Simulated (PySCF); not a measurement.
Checking a proposed structure

A compound C₃H₈O₃Si₂ gives the data below (simulated from a calculation) and was assigned the structure `C[Si@H]1OCC(=O)O[SiH2]1`.

¹³C{¹H} NMR (computed): δ 101.5 (CH), 91.1 (C), 51.2 (CH3).

¹H NMR (400 MHz, computed): δ 5.26 (m, 1H), 5.07 (m, 1H), 4.49 (s, 1H), 3.92 (s, 3H), 2.36 (br s, 1H), 1.98 (m, 1H).

Calculated, not measured (PySCF): shielding tensors at PBE0/pcSseg-1 (GIAO), structure optimised with GFN2-xTB. Relativity neglected, equivalent nuclei averaged, single conformer, isolated molecule.

References, each an isolated molecule treated in the same way: TMS for ¹H (31.72 ppm), ¹³C (186.93 ppm).

**Question.** Compare with the shifts computed for the proposed structure, pairing carbons in order of shift.

**Answer.** Mapped SMILES: `[CH3:1][Si@H:2]1[O:3][CH2:4][C:5](=[O:6])[O:7][SiH2:8]1` (H(Xn): hydrogen on atom n).

| atom | computed for proposal | given list | difference |
| --- | --- | --- | --- |
| C5 | 168.0 | 101.5 | +66.5 |
| C4 | 67.8 | 91.1 | -23.3 |
| C1 | -1.3 | 51.2 | -52.5 |

The rms difference is 50.7 ppm and the largest +66.5 ppm at C5 (carbonyl carbon). The carbon types in order of shift don't match either: C, CH2, CH3 for the proposal against CH, C, CH3 in the data. The proposal doesn't fit.

**Question.** Which isomer fits?

**Answer.** SMILES O([SiH2]C#C)[Si@H](O)OC.

Carbon types of the structure: 1 × C, 1 × CH, 1 × CH3, leaving 4 H on heteroatoms. δC 101.5: terminal alkyne carbon; the triple bond shields along its axis, which puts it between sp3 and sp2 carbons. δC 91.1: alkyne carbon; sp carbons lie upfield of alkene carbons because the cylindrical π system leaves one tensor component strongly shielded. δC 51.2: methyl carbon bonded to O; pulled downfield by the heteroatom. δH 3.92: hydrogen on a methyl carbon bonded to O; its carbon carries O, an electronegative neighbour.

This is the structure that produced the data.

Exchangeable OH/NH protons stand at their gas-phase positions; hydrogen bonding in a real sample shifts them, mostly to higher δ. Shifts are as computed. Against solution values, carbons near 30 ppm lie about +3 ppm off and those near 130 ppm about +5 ppm. Of 1309 compounds with measured shifts, 239 miss one by over three times the rms of a fit or turn the order of signals round; such compounds aren't used in these exercises. Multiplicities follow the n + 1 count of equivalent neighbours, as no J values were calculated; m marks all less simple cases, F and P coupling included.

Cost: of two timed runs behind this (PBE0/pcSseg-1 NMR shielding; inputs of 16 atoms), the shorter took 29 s of wall time and the longer 71 s, on one thread of Arm Neoverse N1 or Arm Neoverse V1. The hosts were shared, so the times are rough.
